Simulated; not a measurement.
The numbers below are computed, except where a source is named.
Numerical settings for the californium ion Cf2+, [Rn] 5f10. Level of theory: scalar-relativistic Kohn-Sham, r2SCAN, spin-unpolarised, spherical densities, finite nucleus; meta-GGA in the generalised Kohn-Sham scheme; Fermi nuclear charge, rms radius 5.84 fm (estimated from 0.836 A^(1/3) + 0.57 fm) (a radial shooting solver on a logarithmic mesh with Libxc functionals). The defaults (mesh step 0.008 in ln r, mesh end at 40 bohr or more with all orbitals vanishing there, Anderson mixing 0.5 over 9 steps, residual threshold near 1e-9 with the energy settled to 1e-9 hartree or 1e-11 of itself, here a cap of 86 iterations) give E = -32916.166 hartree and 5f at -18.158 eV in 12 iterations. Run on one thread of a shared host, so times are rough (Intel(R) Xeon(R) Platinum 8559C): 0.15 s of CPU time, 0.15 s wall, 12 iterations on 2299 mesh points. Changes against that run (0 stands for a change within the tolerance of the run):

setting                    iterations  converged  E (mhartree)  e(5f) (meV)  CPU (s)
mesh step in ln r 0.03             12        yes        +0.306     +0.00517     0.05
mesh step in ln r 0.05             12        yes         -4.49      -0.0288     0.03
mesh step in ln r 0.02             12        yes        +0.106            0     0.07
mesh end (bohr) 3                  12        yes          +801     +7.9e+03     0.16
mesh end (bohr) 20                 12        yes             0            0     0.16
residual threshold 1e-05           12        yes             0            0     0.19
residual threshold 0.001           11        yes             0        +1.51     0.15
mixing 2.5                         15        yes             0      -0.0339     0.21
linear mixing, mixing 0.2          62        yes      +0.00351      -0.0298     0.66
linear mixing, mixing 0.5          22        yes       +0.0024       -0.027     0.24
mixing history 2                   21        yes      +0.00197      -0.0345     0.24
iteration cap 3                     3         no          +317         +845     0.06

Settings that end as converged yet miss the energy by more than 1 mhartree: mesh step in ln r 0.05 (-0.00449 hartree); mesh end (bohr) 3 (+0.801 hartree). A mesh that ends early acts as a hard wall.
